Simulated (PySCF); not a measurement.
Screening by computed properties: pick the candidate that meets the target.

Species are written as SMILES; each is one conformer at its optimised geometry, gas phase, non-relativistic unless stated. Electronic properties by PySCF.

The conformers computed, where there is a choice (atom-mapped SMILES and torsion angles):
- `[CH2:1]=[CH:2]/[CH:3]=[N:4]/[NH:5][CH:6]1[CH2:7][CH2:8]1`: C1–C2–C3–N4 180°, C3–N4–N5–C6 177°, N4–N5–C6–C7 81°
- `[CH3:1][SiH2:2][NH:3][C:4](=[O:5])[SiH2:6][NH2:7]`: C1–Si2–N3–C4 68°, Si2–N3–C4–O5 -1°, N3–C4–Si6–N7 -165°, H–N7–Si6–C4 -20°, H–N7–Si6–C4 -167°

**Question.** Wanted: electronic spatial extent ⟨r²⟩ about the centre of nuclear charge above 1400 bohr² (wB97X-D/def2-SVPD) and HOMO energy below -8 eV (wB97X-D/def2-SVPD), at GFN2-xTB geometries. Which candidate meets both?
A. `C[SiH2]NC(=O)[SiH2]N`
B. `C=C/C=N/NC1CC1`
C. `CC1=PC=C(F)P=C1`
D. `Cc1pccc(F)p1`

**Answer.** A. Computed values:
| species | electronic spatial extent ⟨r²⟩ about the centre of nuclear charge | HOMO energy |
| --- | --- | --- |
| Cc1pccc(F)p1 | 1277 bohr² | -8.88 eV |
| CC1=PC=C(F)P=C1 | 1319 bohr² | -8.70 eV |
| C[SiH2]NC(=O)[SiH2]N | 1563 bohr² | -9.16 eV |
| C=C/C=N/NC1CC1 | 1580 bohr² | -7.46 eV |

Run times: 4 timed runs behind this (TDDFT wB97X-D/def2-SVPD; inputs of 13 to 18 atoms) needed 39 s to 2.1 min of wall time each, on one thread of various Arm Neoverse and Intel Xeon processors (where recorded). Some hosts were shared, so the times are rough.
